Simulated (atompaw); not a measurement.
# Pseudopotential generation for Te: PAW (atompaw), PBE, scalar-relativistic.

atompaw 4.2.0.5 was run on this input:

```
Te 52
GGA-PBE scalarrelativistic loggrid 1500 logderivrange -3 5 201
5 5 4 0 0 0
5 1 4
0 0 0
c
c
c
c
v
c
c
c
v
c
c
2
2.20 1.95 1.85 1.75
y
1.85
n
y
2.15
n
y
-0.1
n
custom polynom2 7 10 vanderbiltortho sinc
3 -0.5 troulliermartins
2.20
2.20
2.20
2.20
2.20
PWSCFOUT
UPFDX 0.0125d0 UPFXMIN -7.d0 UPFZMESH 52.d0
END
```

Command:

```bash
atompaw < Te.input > Te.log
```

Output (summary file):

```
[... start of the log left out ...]
 Total energy
   Total                    :   -13588.96329560156482
   Valence                  :     -362.37108569393689

 PAW parameters:
       lmax =            2
         rc =    2.2188335014053435
        irc =         1089
   rc_shape =    1.9637501172663949
    rc_vloc =    1.8636110494803002
    rc_core =    1.7532171187566057
   Vloc: Norm-conserving Troullier-Martins with l= 3;e=  -5.0000E-01
   Projector type: improved polynomial pseudization + Vanderbilt ortho.
   Sinc^2 compensation charge shape zeroed at   1.9638E+00

 Number of basis functions     5
 No.   n  nodes  l      Energy         Cp coeff         Occ
  1    5    4    0   -0.1110462E+01  0.2132791E+02  0.2000000E+01
  2  999    5    0    0.1850000E+01  0.4407062E+00  0.0000000E+00
  3    5    3    1   -0.4375597E+00  0.6225831E+02  0.4000000E+01
  4  999    4    1    0.2150000E+01  0.3929635E+00  0.0000000E+00
  5  999    2    2   -0.1000000E+00  0.2678787E+01  0.0000000E+00

 Eigenvalues of overlap operator (in the basis of projectors):
    1       -3.88294434E-03
    2        1.67464055E-02
    3        2.75239563E+01
    4        1.33416289E+02
    5        1.69327698E+02

The overlap operator has at least one negative eigenvalue!
It might be not positive definite...
Program is stopping.
This probably means that your projectors are too similar
or that your PAW basis is incomplete.
Advice: try to change your input parameters (f.i. : reference energies).
```

The run stopped because the overlap operator built from these waves and projectors is not positive definite.

The run took about 2.8 s on one core of a shared server CPU.
